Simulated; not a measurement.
Computed with an electronic-structure code on PBE0-D4/def2-TZVP structures; ΔE is electronic, products minus reactants. CCSD(T)/CBS is the MP2 limit (def2-TZVPP, def2-QZVPP) plus CCSD(T) − MP2 in def2-TZVPP, frozen cores. DFT in def2-TZVPP. B3LYP here is the variant with VWN-RPA as its local correlation; programs differ in this. For Se outer-core shells are correlated without core-valence functions, which leaves a few kJ/mol of doubt a bond. Scalar relativity is left out up to krypton. One conformer a species, not always the lowest.

`O[SiH2][Se][SiH3]` + `C=NC` → `C/N=C\[SiH3]` + `O[SiH2][SeH]`  (formal exchange of groups at the Si–Se bond)

```csv
level,ΔE (kcal/mol),difference from CCSD(T)/CBS
PBE-D4,19.2,-1.6
PBE0-D4,20.6,-0.2
B3LYP-D4,19.6,-1.2
ωB97M-V,20.0,-0.8
B2PLYP,19.9,-0.9
PBE0,20.3,-0.5
MP2/def2-TZVPP,21.6,0.8
CCSD(T)/def2-TZVPP,19.9,-0.9
MP2/def2-QZVPP,22.1,1.3
HF/CBS(def2),21.5,0.7
CCSD(T)/CBS,20.8,0
```

Largest T1 diagnostic among the species: 0.012.

From PBE to PBE0 (25 % exact exchange), in def2-TZVPP and without D4, ΔE moves by +1.3 kcal/mol.

CCSD(T)/CBS has its own doubt, a few kJ/mol and more with outer-core shells, so smaller differences from it don't rank the levels.

Wall times of runs on species here (7 to 11 atoms): PBE-D4/def2-TZVPP single point (4 runs), 1.7 to 3.6 s each on 2 to 4 threads; PBE0-D4/def2-TZVP vibrational analysis (3 runs), 58 s to 3.1 min each on 2 threads. They ran on Arm Neoverse V1 or Intel Xeon at 2.6 GHz (where recorded). Some hosts were shared, and the program was a development build.
